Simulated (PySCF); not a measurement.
A spin–spin coupling run with PySCF 2.14.0 with density-fitted response routines (density fitting, non-relativistic, gas phase) on `C[CH2][Ge]([CH3])([CH3])[CH3]`, C₅H₁₄Ge:

```
$ OMP_NUM_THREADS=1 python probes_run.py task.json out

{"job": {"kind": "j", "xc": "PBE", "basis": "pcJ-1"}, "charge": 0, "multiplicity": 1}
Ge    -0.161619    -0.234723    -0.413363
C     -0.123002    -0.238081     1.552166
C      0.617214     0.944361     2.164846
H      0.332331    -1.189807     1.875665
H     -1.167675    -0.266747     1.906685
H      0.609351     0.912198     3.266565
H      1.673159     0.970735     1.850305
H      0.168563     1.905476     1.866009
C      1.672003    -0.259331    -1.100749
H      2.205330     0.664120    -0.829234
H      1.675521    -0.344258    -2.197971
H      2.231337    -1.112994    -0.688535
C     -1.068449     1.380918    -1.049466
H     -1.132278     1.381945    -2.148045
H     -0.525205     2.285660    -0.737713
H     -2.091132     1.437790    -0.646895
C     -1.120697    -1.818915    -1.047747
H     -2.149146    -1.837775    -0.656513
H     -0.611398    -2.737770    -0.719634
H     -1.171807    -1.828671    -2.147037
```

Hardware: 1 thread of an Intel Xeon, shared host. The job also computes field gradients.

(1) How large is the calculation?

(2) How long does it take, and how much memory does it need?

(3) And these other runs on the same molecule and hardware: GIAO shielding at B3LYP/pcSseg-1 (pcSseg-2 on Ge); GIAO shielding at PBE/pcSseg-1 (pcSseg-2 on Ge); GIAO shielding at PBE0/pcSseg-1 (pcSseg-2 on Ge)?

## Answers

(1) 76 electrons, 316 basis functions and 1289 auxiliary functions.

(2) 69 s of wall time, with 12 SCF cycles; peak memory 1.6 GiB. Times on a shared host scatter by some tens of per cent.

(3) B3LYP/pcSseg-1 (pcSseg-2 on Ge): 218 functions, 36 s; PBE/pcSseg-1 (pcSseg-2 on Ge): 218 functions, 54 s; PBE0/pcSseg-1 (pcSseg-2 on Ge): 218 functions, 48 s.
